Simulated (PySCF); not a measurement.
Match the calculated data to a structure.

All candidates are C6H8O.

* Dipole: 1.59 D [B3LYP/def2-SVPD]
* NMR, other nuclei: isotropic shieldings of nuclei other than C and H, by class: 312 (1 O) ppm [GIAO PBE0/pcSseg-1]
* Couplings: largest of the computed one-bond spin–spin couplings (means over like bonds): 13C–1H +175.1 (×2), 13C–1H +169.6 (×2), 13C–1H +150.1 (×2), 13C–1H +132.2, 13C–13C +73.0 (×2), 17O–1H -72.4, 13C–13C +53.5, 13C–13C +41.0 (×2) Hz [B3LYP/pcJ-1, spin–dipole term left out]
* 1H NMR: chemical shifts (computed TMS as zero) by class: 6.83 (2 H), 6.74 (2 H), 4.34 (2 H), 3.32 (1 H), 0.27 (1 H) ppm [GIAO PBE0/pcSseg-1]
* Triplet: lowest triplet excitation (Tamm–Dancoff): 3.03 eV [TDA B3LYP/def2-SVPD]
* UV, first state: lowest singlet excitation: 4.81 eV (258 nm, f = 0.056) [TDDFT B3LYP/def2-SVPD]
* Polarisability: 71.7 au [B3LYP/def2-SVPD]
* Rotational structure: rotational constants A, B, C: 4.936, 2.275, 2.098 GHz [GFN2-xTB]
* 13C NMR: chemical shifts (computed TMS as zero) by class: 146.0 (2 C), 141.7 (2 C), 65.6 (1 C), 62.5 (1 C) ppm [GIAO PBE0/pcSseg-1]

Electronic properties: PySCF, gas phase, density fitting. Levels stand in brackets. The structure is a single GFN2-xTB conformer in the gas phase; no vibrational or solvent corrections. NMR values are class means; diastereotopic atoms form classes of their own.

Question: Which candidate is it?
A. `CC=C=CC(C)=O`
B. `COC1=CCC=C1`
C. `OCC1C=CC=C1`
D. `CCc1ccoc1`

Answer: C. It is `OCC1C=CC=C1`. Numbering: `[OH:1][CH2:2][CH:3]1[CH:4]=[CH:5][CH:6]=[CH:7]1`. Its formula, C6H8O, gives 3 degrees of unsaturation: 1 ring and 2 π bonds in the structure found. 6 carbons fall into 4 classes; from least to most shielded: alkene CH carbon [C4/C7] (146.0 ppm, 2 C, up to 9.1 ppm apart in this geometry), alkene CH carbon [C5/C6] (141.7 ppm, 2 C, up to 4.8 ppm apart in this geometry), carbinol carbon (C–OH) [C2] (65.6 ppm), allylic carbon [C3] (62.5 ppm). Hydrogen classes from least to most shielded: 2 H on 2 alkene CH carbons, C5/C6 (6.83 ppm), 2 H on 2 alkene CH carbons, C4/C7 (6.74 ppm), 2 H on a carbinol carbon (C–OH), C2 (4.34 ppm), 1 H on an allylic carbon, C3 (3.32 ppm), 1 H on an alcohol oxygen, O1 (0.27 ppm). The other shieldings belong to: 312 ppm, alcohol oxygen [O1]. The couplings run between: +175.1 Hz, alkene CH carbon [C4] and its hydrogen (with 1 like pair); +169.6 Hz, alkene CH carbon [C5] and its hydrogen (with 1 like pair); +150.1 Hz, carbinol carbon (C–OH) [C2] and its hydrogen (with 1 like pair); +132.2 Hz, allylic carbon [C3] and its hydrogen; +73.0 Hz, alkene CH carbon [C4] and alkene CH carbon [C5] (with 1 like pair); -72.4 Hz, alcohol oxygen [O1] and its hydrogen; +53.5 Hz, alkene CH carbon [C5] and alkene CH carbon [C6]; +41.0 Hz, allylic carbon [C3] and alkene CH carbon [C4] (with 1 like pair). S1 is mainly HOMO→LUMO (weight 0.97); the largest Löwdin shares of the orbital it empties are 0.26 on an alkene CH carbon, 0.25 on an alkene CH carbon, 0.18 on an alkene CH carbon and 0.15 on an alkene CH carbon, of the orbital it fills 0.19 on each of 2 atoms of one kind (alkene CH carbon), 0.18 on an alkene CH carbon and 0.15 on an alkene CH carbon. By its constants the optimised geometry is an asymmetric top.

The others, at the same levels:
- `CCc1ccoc1` fails: it has 6 carbon classes against 4; its computed 13C shifts are 147.7 (1 C), 143.4 (1 C), 135.7 (1 C), 118.0 (1 C), 23.1 (1 C), 21.8 (1 C) ppm, 1H shifts are 7.45 (1 H), 7.38 (1 H), 6.56 (1 H), 2.57 (2 H), 1.21 (3 H) ppm and rotational constant A is 6.775 GHz (against 4.936 GHz).
- `CC=C=CC(C)=O` fails: it has 6 carbon classes against 4; its computed 13C shifts are 226.8 (1 C), 200.9 (1 C), 100.8 (1 C), 95.9 (1 C), 29.7 (1 C), 17.3 (1 C) ppm, 1H shifts are 5.78 (1 H), 5.73 (1 H), 2.27 (3 H), 1.95 (3 H) ppm and lowest singlet excitation is 3.75 eV (330 nm, f = 0.000) (against 4.81 eV).
- `COC1=CCC=C1` fails: it has 6 carbon classes against 4; its computed 13C shifts are 171.5 (1 C), 142.1 (1 C), 138.3 (1 C), 101.0 (1 C), 57.6 (1 C), 41.9 (1 C) ppm, 1H shifts are 6.66 (1 H), 6.57 (1 H), 5.04 (1 H), 3.85 (3 H), 3.11 (2 H) ppm and rotational constant A is 7.087 GHz (against 4.936 GHz).

Each candidate is one conformer, not necessarily the lowest. Dipoles, sizes and rotational constants follow the conformer. The torsions of the flexible species, by atom-mapped SMILES:
- `[OH:1][CH2:2][CH:3]1[CH:4]=[CH:5][CH:6]=[CH:7]1`: O1–C2–C3–C4 55°, H–O1–C2–C3 50°
- `[CH3:1][CH2:2][c:3]1[cH:4][cH:5][o:6][cH:7]1`: C1–C2–C3–C4 -83°
- `[CH3:1][CH:2]=[C:3]=[CH:4][C:5]([CH3:6])=[O:7]`: C3–C4–C5–C6 2°
- `[CH3:1][O:2][C:3]1=[CH:4][CH2:5][CH:6]=[CH:7]1`: C1–O2–C3–C4 0°

Cost: 8 timed runs behind this (inputs of 15 atoms) took 15 to 41 s of wall time each (median 26 s), on one thread (processor not recorded). Among them: PBE0/pcSseg-1 NMR shielding (4 runs), 15 to 23 s each; TDDFT B3LYP/def2-SVPD (2 runs), 29 to 41 s each; B3LYP/pcJ-1 indirect spin-spin coupling, 40 s. The times give a sense of scale, and aren't a controlled comparison.
